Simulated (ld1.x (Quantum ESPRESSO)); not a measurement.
# Mo (Z = 42): excitation energies, all-electron against TM

- Element: Mo (Z = 42)
- Generator: ld1.x (Quantum ESPRESSO) 7.5
- Type: norm-conserving Troullier–Martins (Kleinman–Bylander form)
- Functional: PBE
- Relativity: scalar-relativistic
- Frozen core: [Kr]
- Valence charge: 6
- Reference configuration: 4d3 5s0 5p0 (charge +3)
- Partial waves: 5s (bound, empty): rc 1.90 bohr; 5p (bound, empty): rc 2.20 bohr; 4d (bound): rc 1.90 bohr
- Local potential: the d channel
- Core correction: none

Energies are relative to the spin-unpolarised reference configuration 4d3 5s0 5p0; without spin polarisation the order of configurations can differ from experiment.

```json
{"valence configuration": "4d5 5s1 5p0", "charge": "0", "ΔE all-electron (eV)": "-49.096", "error AE − PS (meV)": "+232"}
{"valence configuration": "4d5 5s0 5p0", "charge": "+1", "ΔE all-electron (eV)": "-42.206", "error AE − PS (meV)": "+61"}
{"valence configuration": "4d4 5s0 5p0", "charge": "+2", "ΔE all-electron (eV)": "-26.744", "error AE − PS (meV)": "+10"}
{"valence configuration": "4d6 5s0 5p0", "charge": "0", "ΔE all-electron (eV)": "-48.333", "error AE − PS (meV)": "+169"}
{"valence configuration": "4d4 5s1 5p1", "charge": "0", "ΔE all-electron (eV)": "-45.356", "error AE − PS (meV)": "-128"}
{"valence configuration": "4d2 5s0 5p0", "charge": "+4", "ΔE all-electron (eV)": "39.504", "error AE − PS (meV)": "+27"}
{"valence configuration": "4d5 5s0 5p1", "charge": "0", "ΔE all-electron (eV)": "-45.956", "error AE − PS (meV)": "-2045"}
```

Levels in the configuration 4d5 5s1 5p0:

```tsv
level	all-electron (eV)	pseudo (eV)
4d	-3.753	-3.807
5s	-4.086	-4.266
```

These tests converged, but a pseudo level misses the all-electron one widely, so the file describes the atom poorly there or has found another state: 4d5 5s0 5p1: 4d by 2.7 eV.

Note: ghost states, extra bound levels that the all-electron valence spectrum of the same l lacks: s at -72.3 eV, p at -34.1 eV. A true bound ghost makes a file unfit for plane-wave use.

The run behind this took 1.6 s on one thread (processor not recorded).
